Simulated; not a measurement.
Consider the formal exchange of groups at a Ge–S bond: `[CH3][GeH]([F])[SH]` + `CC(C)(C)NN` → `[CH3][GeH]([F])[NH]C(C)(C)C` + `NS`.

Computed with an electronic-structure code on PBE0-D4/def2-TZVP structures; ΔE is electronic, products minus reactants. CCSD(T)/CBS adds triple-zeta CCSD(T) − MP2 to the extrapolated MP2 energy (def2 sets, frozen cores). This one scheme is used for every species. DFT in def2-TZVPP. For Ge outer-core shells are correlated without core-valence functions, which leaves a few kJ/mol of doubt a bond. Scalar relativity is left out up to krypton. One conformer a species, not always the lowest.

CCSD(T)/CBS gives -30.2 kJ/mol.

(1) Another level gave -18.4 kJ/mol. Which?
A. PBE/def2-TZVPP
B. CCSD/def2-TZVPP
C. ωB97X-V/def2-TZVPP
D. r2SCAN/def2-TZVPP

Largest T1 diagnostic among the species: 0.011.

## Answers

(1) D. r2SCAN -18.4, PBE -12.8, CCSD/def2-TZVPP -28.1, ωB97X-V -23.0 kJ/mol.

In def2-TZVPP, CCSD(T) changes the Hartree–Fock value by −5.8 kJ/mol (the triples alone add −0.0 kJ/mol) and MP2 changes it by −8.8 kJ/mol. From BLYP to BHLYP (50 % exact exchange), in def2-TZVPP and without D4, ΔE moves by −3.8 kJ/mol. The D4 term adds −6.2 kJ/mol with B3LYP and −3.8 kJ/mol with PBE0; it sums over pairs of atoms, weighted by their polarisabilities, and B3LYP, whose exchange is more repulsive, gets the larger term.

B3LYP here is the variant with VWN-RPA as its local correlation; programs differ in this.

CCSD(T)/CBS has its own doubt, a few kJ/mol and more with outer-core shells, so smaller differences from it don't rank the levels.

Wall times of runs on species here (5 to 22 atoms): PBE0-D4/def2-TZVPP single point (4 runs), 0.65 to 4.2 s each on 2 to 6 threads, plus one NVIDIA H100 GPU for one of the runs; PBE0-D4/def2-TZVP vibrational analysis (2 runs), 9 to 62 s each on 2 to 4 threads. They ran on various AMD EPYC, Arm Neoverse and Intel Xeon processors (where recorded). Some hosts and some GPUs were shared with other jobs. The program was a development build.
